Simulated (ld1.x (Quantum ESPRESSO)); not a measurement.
neptunium, RRKJ: configuration errors across variants

```json
{
  "Element": "neptunium",
  "Generator": "ld1.x (Quantum ESPRESSO) 7.5",
  "Type": "norm-conserving RRKJ (Kleinman–Bylander form)",
  "Functional": "PBE",
  "Relativity": "scalar-relativistic",
  "Frozen core": "[Xe] 4f14 5d10",
  "Valence charge": "15",
  "Reference configuration": "5f4 6s2 6p6 6d1 7s1 7p0 (charge +1)",
  "Partial waves": "6p (bound): rc 2.95 bohr; 6d (bound): rc 3.50 bohr; 5f (bound): rc 1.85 bohr; 6s (bound): rc 1.45 bohr",
  "Local potential": "the s channel",
  "Core correction": "none"
}
```

Occupied shells without a wave of their own: 7s. They enter only through the test configuration that unscreens the potential.

All-electron excitation energies from the reference (eV): (1) 5f4 6s2 6p6 6d1 7s2 7p0 -6.817; (2) 5f4 6s2 6p6 6d1 7s0 7p0 12.254; (3) 5f4 6s2 6p6 6d0 7s0 7p0 30.602; (4) 5f3 6s2 6p6 6d2 7s2 7p0 -3.573; (5) 5f4 6s2 6p6 6d1 7s0 7p2 -0.061; (6) 5f3 6s2 6p6 6d1 7s2 7p0 2.780; (7) 5f3 6s2 6p6 6d2 7s1 7p0 3.715.

For the base: The 7s level has no wave, so the channel is fitted at the deeper level alone: the likely source of the large errors.

Tests that are not counted but printed errors over 1 eV. “wave 6p (bound): rc 2.95 bohr becomes 6p (bound): rc 4.48 bohr”: all (the test run did not reproduce the reference configuration, from which every error is measured).

1 further variants failed, have other tests or too few solved ones, and are left out.

Errors AE − PS in meV (a dash: test not solved or not reliable):

```tsv
change	(1)	(2)	(3)	(4)	(5)	(6)	(7)	bound ghosts
base	+70	-116	-146	+225	+72	+295	+129	none
wave 6p (bound): rc 2.95 bohr becomes 6p (bound): rc 2.46 bohr	+70	-116	-148	+199	-11	+259	+101	none
wave 6p (bound): rc 2.95 bohr becomes 6p (bound): rc 2.78 bohr	+70	-116	-147	+219	+45	+286	+122	none
wave 6p (bound): rc 2.95 bohr becomes 6p (bound): rc 3.08 bohr	+70	-116	-145	+226	+75	+296	+129	none
wave 6p (bound): rc 2.95 bohr becomes 6p (bound): rc 4.04 bohr	+65	-133	-213	+179	-382	+242	+91	none
wave 6p (bound): rc 2.95 bohr becomes 6p (bound): rc 4.48 bohr	–	–	–	–	–	–	–	none
```

Give the same row for: wave 6p (bound): rc 2.95 bohr becomes 6p (bound): rc 3.66 bohr.

+69, -120, -167, +211, -69, +277, +116; bound ghosts: none.

Run times: 7 timed runs behind this took 2 to 4.6 s of wall time each (median 2.1 s), on one thread (processor not recorded).
